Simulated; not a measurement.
The numbers below are computed, except where a source is named.
The neptunium ion Np4+, configuration [Hg] 5f3 6p4 6f2 (not the ground configuration).

Code: a radial shooting solver on a logarithmic mesh with Libxc functionals. Model: Dirac Kohn-Sham, PBE, spin-unpolarised, spherical densities, point nucleus; open shells are shared between the two j in proportion to 2j + 1.

Energy parts (Ry):
| part | energy |
|---|---|
| total | -57746.5929 |
| kinetic | 71314.9585 |
| electron-nucleus | -149241.8187 |
| Hartree | 21153.1507 |
| exchange-correlation | -972.8834 |

Orbitals (lengths in bohr, moments of r in powers of bohr):
orbital,occ.,eigenvalue (Ry),<r^4>
1s1/2,2,-8745.772,1.843e-07
2s1/2,2,-1643.194,0.00002489
2p1/2,2,-1584.657,0.00001421
2p3/2,4,-1287.560,0.00002735
3s1/2,2,-419.1881,0.0008852
3p1/2,2,-392.6867,0.0007503
3p3/2,4,-324.0292,0.001208
3d3/2,4,-282.4522,0.0007627
3d5/2,6,-268.6165,0.0008736
4s1/2,2,-110.4328,0.01787
4p1/2,2,-98.47338,0.01818
4p3/2,4,-80.47311,0.02799
4d3/2,4,-61.54484,0.02920
4d5/2,6,-58.24747,0.03288
4f5/2,6,-33.36282,0.03443
4f7/2,8,-32.49525,0.03646
5s1/2,2,-27.66709,0.3179
5p1/2,2,-22.99000,0.3800
5p3/2,4,-18.66215,0.5874
5d3/2,4,-11.82035,0.9654
5d5/2,6,-11.17113,1.094
5f5/2,1.28571,-3.92304,5.195
5f7/2,1.71429,-3.83565,5.565
6s1/2,2,-7.17440,6.391
6p1/2,1.33333,-5.71713,9.250
6p3/2,2.66667,-4.86500,14.32
6d3/2,0,-3.02141,37.25
6d5/2,0,-2.92219,41.73
6f5/2,0.857143,-1.43971,296.8
6f7/2,1.14286,-1.42878,307.0
7s1/2,0,-2.65350,111.2
7p1/2,0,-2.21257,171.5
7p3/2,0,-2.00749,239.1
7f5/2,0,-0.81778,2942
7f7/2,0,-0.81264,3017

The highest occupied level is 6f7/2 at -19.440 eV. The configuration is held as typed, so some empty levels lie below it. Summed over all electrons, <r^2> = 68.20 bohr^2, which gives a Langevin (diamagnetic) susceptibility term of -54 x 10^-6 cm^3/mol. The density falls to 0.001 e/bohr^3 at r = 4.93 bohr.

Time and hardware: the calculation behind this took 0.25 s (wall time) on one thread (processor not recorded).
